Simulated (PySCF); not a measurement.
Isomers of C2H10Si2. Gas-phase values, no solvent. One relaxed conformer stands for each flexible species; it need not be the lowest. Strings in code marks are SMILES.

These are TPSSh-D3(BJ)/def2-TZVP (PySCF) values and carry that method's errors. Excitations are Tamm–Dancoff values on a coarser integration grid. The basis has no diffuse functions, so Rydberg states are missing or too high.

| species | T1 excitation (TDA) (eV) | S1–T1 gap (TDA) (eV) | S1 oscillator strength |
|---|---|---|---|
| `C[SiH2][SiH2]C` (C–Si–Si–C torsion 180°) | 5.81 | 0.84 | 0.041 |
| `C[SiH](C)[SiH3]` | 6.06 | 0.99 | 0.031 |
| `CC([SiH3])[SiH3]` | (withheld) | (withheld) | (withheld) |
| `[SiH2](CC)[SiH3]` (C–C–Si–Si torsion 60°) | 6.03 | 0.98 | 0.046 |
| `C[SiH2]C[SiH3]` (C–Si–C–Si torsion 59°) | 7.39 | 0.45 | 0.103 |
| `C([SiH3])C[SiH3]` (Si–C–C–Si torsion 180°) | 6.75 | 0.39 | (withheld) |

### Question
What belongs in the gaps?

### Answer

- `CC([SiH3])[SiH3]`, T1 excitation (TDA) (eV): 6.90
- `CC([SiH3])[SiH3]`, S1–T1 gap (TDA) (eV): 0.42
- `CC([SiH3])[SiH3]`, S1 oscillator strength: 0.078
- `C([SiH3])C[SiH3]` (Si–C–C–Si torsion 180°), S1 oscillator strength: 0.000
